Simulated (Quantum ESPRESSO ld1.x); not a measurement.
Fm LXXV, configuration [Ar] 3d8. All-electron calculation, Dirac Kohn-Sham, PBEsol, spin-unpolarised, spherical densities, point nucleus; open shells are shared between the two j in proportion to 2j + 1. Program: ld1.x of Quantum ESPRESSO 7.5.

Normalised radial functions P(r) = r R(r) (large component), r in bohr:

| r | 3d5/2 |
|---|---|
| 0.001191 | 0.0001 |
| 0.001478 | 0.0003 |
| 0.001834 | 0.0005 |
| 0.002276 | 0.0009 |
| 0.002825 | 0.0017 |
| 0.003506 | 0.0032 |
| 0.004352 | 0.0058 |
| 0.005358 | 0.0102 |
| 0.00665 | 0.0184 |
| 0.008253 | 0.0328 |
| 0.01024 | 0.0576 |
| 0.01271 | 0.0999 |
| 0.01578 | 0.1701 |
| 0.01958 | 0.2830 |
| 0.0243 | 0.4580 |
| 0.03016 | 0.7166 |
| 0.03743 | 1.0757 |
| 0.04646 | 1.5349 |
| 0.05766 | 2.0588 |
| 0.07156 | 2.5613 |
| 0.08882 | 2.9074 |
| 0.1102 | 2.9513 |
| 0.1368 | 2.6132 |
| 0.1698 | 1.9566 |
| 0.2107 | 1.1908 |
| 0.2615 | 0.5607 |
| 0.3246 | 0.1919 |
| 0.4029 | 0.0441 |

3d5/2: eigenvalue -9488.0 eV, 0 radial nodes, <r> = 0.121 bohr, 90 % of the charge inside 0.185 bohr.

Time and hardware: the run behind this took 0.61 s of wall time on one thread (processor not recorded).
